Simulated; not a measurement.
The same ligand exchange along the group B, Al, Ga, In.

Program: an electronic-structure code. Geometries: PBE0-D4/def2-TZVP. ΔE: electronic, gas phase. CBS: MP2 limit from def2 TZ/QZ plus the TZ coupled-cluster correction, frozen cores. This one scheme is used for every species. Functionals use def2-TZVPP. def2 core potentials past Kr. For Ga, In outer-core shells are correlated without core-valence functions, which leaves a few kJ/mol of doubt a bond. Scalar relativity is left out up to krypton. Each species was taken in one conformer, which may not be the lowest.

```
                                                          reaction  r2SCAN-D4 (kJ/mol)  HF/CBS(def2) (kJ/mol)  RPA@PBE/def2-TZVPP (kJ/mol)  ωB97X-V (kJ/mol)
                  `[SiH3]OB(Cl)Cl` + CH₃OH → `COB(Cl)Cl` + silanol                  -4                      2                           -2                -3
`[SiH3][O][Al]([Cl])[Cl]` + CH₃OH → `C[O][Al]([Cl])[Cl]` + silanol                  22                     33                           25                23
`[SiH3][O][Ga]([Cl])[Cl]` + CH₃OH → `C[O][Ga]([Cl])[Cl]` + silanol                  12                     25                           16                15
`[SiH3][O][In]([Cl])[Cl]` + CH₃OH → `C[O][In]([Cl])[Cl]` + silanol                  14                     29                           18                18
```

(1) Give the CCSD(T)/CBS values in the same order. (Estimate.)

Largest T1 diagnostic: 0.015, for `C[O][In]([Cl])[Cl]`.

## Answers

(1) The calculation gave: -3, 25, 15, 20 kJ/mol.

Wall times of runs on species here (6 to 8 atoms): PBE0-D4/def2-TZVPP single point (10 runs), 1 to 5 s each on 2 to 4 threads; PBE0-D4/def2-TZVP vibrational analysis (10 runs), 22 s to 2.7 min each on 2 to 4 threads, plus one NVIDIA H100 GPU for one of the runs. They ran on various AMD EPYC, Arm Neoverse and Intel Xeon processors (where recorded). Some hosts and some GPUs were shared, and the program was a development build.
